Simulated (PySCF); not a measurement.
A mixed set of molecules. The calculation used TDDFT B3LYP/def2-SVPD, vertical, gas phase, core orbitals frozen in the response (PySCF). Geometries: PBE0-D3(BJ)/def2-SVP; one conformer of each isolated species. Triplets are in the Tamm–Dancoff approximation. Atoms past krypton carry core potentials; spin–orbit coupling is left out. Ions are computed without counter-ions or solvent.

**Question.** Rank by computed lowest singlet excitation energy, highest first.
A. `C[CH](C)[Sn]([CH3])([CH3])[CH3]`
B. `[C]=C=C` [singlet]
C. `[SH3+]`
D. `CC(=O)O[SiH]1CC=CC1`
E. `O(C(C)C)C`

**Answer.** C (9.56 eV), E (6.67 eV), A (5.89 eV), D (5.74 eV), B (1.84 eV).

```json
{"SMILES": "[SH3+]", "S1 (eV)": "9.56", "HOMO (eV)": "-17.87", "first f ≥ 0.01 (nm)": "130", "f (S1)": "0.050", "gap (eV)": "10.62", "LUMO (eV)": "-7.25", "S1 mainly": "H→L/L+1 (≥93%)"}
{"SMILES": "COC(C)C", "S1 (eV)": "6.67", "HOMO (eV)": "-7.14", "first f ≥ 0.01 (nm)": "170", "f (S1)": "0.010", "gap (eV)": "7.60", "LUMO (eV)": "0.46", "S1 mainly": "H→L (98%)"}
{"SMILES": "C[CH](C)[Sn]([CH3])([CH3])[CH3]", "S1 (eV)": "5.89", "HOMO (eV)": "-6.73", "first f ≥ 0.01 (nm)": "211", "f (S1)": "0.016", "gap (eV)": "6.64", "LUMO (eV)": "-0.09", "S1 mainly": "H→L (99%)"}
{"SMILES": "CC(=O)O[SiH]1CC=CC1", "S1 (eV)": "5.74", "HOMO (eV)": "-6.97", "first f ≥ 0.01 (nm)": "179", "f (S1)": "0.001", "gap (eV)": "6.67", "LUMO (eV)": "-0.30", "S1 mainly": "H-1→L (85%)"}
{"SMILES": "[C]=C=C", "S1 (eV)": "1.84", "HOMO (eV)": "-7.75", "first f ≥ 0.01 (nm)": "229", "f (S1)": "0.000", "gap (eV)": "3.50", "LUMO (eV)": "-4.25", "S1 mainly": "H→L (100%)"}
```

H and L stand for HOMO and LUMO. A slash joins orbitals within 0.01 eV of each other, whose weights are summed (≥ marks a lower bound).

Run times: 5 timed runs behind this (TDDFT B3LYP/def2-SVPD; inputs of 4 to 23 atoms) took 2.4 s to 13 min of wall time each (median 39 s), on one thread of various AMD EPYC, Arm Neoverse and Intel Xeon processors (where recorded). Some hosts were shared with other jobs, which can slow a run.
